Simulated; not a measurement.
`FC[SiH](F)[AlH2]` + GeH₄ → `F[SiH]([AlH2])[GeH3]` + `CF` at 500 K and 1 bar (formal exchange of groups at the Si–C bond).

Isolated molecules relaxed with PBE0-D4/def2-TZVP; ΔE leaves out vibrations. CCSD(T)/CBS is the MP2 limit (def2-TZVPP, def2-QZVPP) plus CCSD(T) − MP2 in def2-TZVPP, frozen cores. This one scheme is used for every species. For Ge outer-core shells are correlated without core-valence functions, which leaves a few kJ/mol of doubt a bond. Scalar relativity is left out up to krypton. One conformer a species, not always the lowest.

```csv
species,CCSD(T)/CBS energy (Eh),H − E (kJ/mol),S (J/(mol·K))
`FC[SiH](F)[AlH2]`,-771.76241,195.5,447.3
GeH₄,-2078.49493,99.4,244.6
`F[SiH]([AlH2])[GeH3]`,-2710.63746,181.6,466.6
`CF`,-139.63461,122.2,244.8
```

H − E and S are ideal-gas, rigid-rotor, harmonic terms from PBE0-D4/def2-TZVP, for one conformer and one mirror image of each species. 1 Eh = 2625.50 kJ/mol, R = 8.31446 J/(mol·K).

By hand: ΔE, ΔH, ΔS and ΔG.

ΔE = (-2710.63746) + (-139.63461) − (-771.76241) − (-2078.49493) = -0.01473 Eh = -38.7 kJ/mol. Δ(H − E) = 181.6 + 122.2 − 195.5 − 99.4 = 8.9, so ΔH = -29.8 kJ/mol. ΔS = 466.6 + 244.8 − 447.3 − 244.6 = 19.5 J/(mol·K). ΔG = -29.8 − 500 × (19.5)/1000 = -39.5 kJ/mol.

By hand: the equilibrium constant, and the temperature at which ΔG would vanish if ΔH and ΔS stayed fixed.

log₁₀ K = −ΔG/(RT ln 10) = 4.1. ΔH and −TΔS have one sign here, so there is no such temperature.

ΔH outweighs TΔS. A doubt of 5 kJ/mol in ΔE shifts log₁₀ K by 0.5 here. Other conformers and mirror images would add mixing entropy, several J/(mol·K) or more a flexible species. These are equilibria of isolated gas molecules and say nothing of rates. Largest T1 diagnostic: 0.012 (customary marks: 0.02 for closed shells, 0.045 for open ones).

Wall-clock times of runs on species here (5 to 10 atoms): PBE0-D4/def2-TZVPP single point (4 runs), 0.55 to 4.5 s each on 2 to 4 threads; CCSD(T)/def2-QZVPP single point (2 runs), 16 to 33 s each on 2 threads; MP2/def2-QZVPP single point (2 runs), 18 to 34 s each on 4 threads; CCSD(T)/def2-TZVPP single point (4 runs), 1.5 s to 2.3 min each on 2 to 4 threads. They ran on Arm Neoverse V2 or Intel Xeon Platinum 8488C (where recorded). Some hosts were shared, and the program was a development build.
